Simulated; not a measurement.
All-electron atom: C4+ in 1s1.5 2p0.5 (fractional occupations, a model configuration).

Calculated with a radial shooting solver on a logarithmic mesh with Libxc functionals: non-relativistic Kohn-Sham, PBE, spin-unpolarised, spherical densities, point nucleus.

Energy parts (hartree):
total: -26.77130
kinetic: 26.73672
electron-nucleus: -55.86715
Hartree: 5.05432
exchange-correlation: -2.69519

Orbitals (lengths in bohr, moments of r in powers of bohr):
orbital  occ.  eigenvalue (hartree)    <r^2>  <1/r>
1s        1.5             -14.10280  0.09203  5.801
2p        0.5              -2.57994    1.303  1.219

The highest occupied level is 2p at -70.204 eV. The electron density at the nucleus is 96.96 e/bohr^3. Virial ratio -V/T = 2.00129. The density falls to 0.001 e/bohr^3 at r = 2.04 bohr. Summed over all electrons, <r^2> = 0.7894 bohr^2, which gives a Langevin (diamagnetic) susceptibility term of -0.625 x 10^-6 cm^3/mol.

Run time: the calculation behind this took 0.02 s of wall time on one thread (processor not recorded).
